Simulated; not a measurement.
Q: These are the eigenvalues of the occupied orbitals of an atom or ion with whole-number occupations (eV). All-electron calculation, non-relativistic Kohn-Sham, TPSS, spin-polarised, spherical densities, point nucleus; meta-GGA in the generalised Kohn-Sham scheme. Program: a radial shooting solver on a logarithmic mesh with Libxc functionals.

orbital  eigenvalue
1s down   -103300.5
1s up     -103300.5
2s up     -18370.49
2s down   -18369.54
2p up     -17792.04
2p down   -17791.34
3s up     -5016.661
3s down   -5016.338
3p up     -4734.248
3p down   -4733.905
3d up     -4209.318
3d down   -4208.658
4s up     -1633.844
4s down   -1633.424
4p up     -1502.652
4p down   -1502.111
4d up     -1258.911
4d down   -1258.096
4f up     -921.9151
4f down   -920.9550
5s up     -702.5006
5s down   -697.3455
5p up     -647.9109
5p down   -642.7151
5d up     -549.9404

Which element is it, and in what charge state? The configuration may be excited. Open shells, if any, are filled with parallel spins first.

A: Z = 93, neptunium, charge +22: Np22+ in [Xe] 4f14 5d3. The list shows which subshells hold electrons but not how many an open one holds; the 1s level, -3796.2 hartree, gives Z - s = 87.1 by -(Z - s)^2/2, which with screening narrows Z to a few neighbours, and the depths of the outer levels then fix element, charge and occupations together.

Time and hardware: the run behind this took 0.24 s on one thread (processor not recorded).
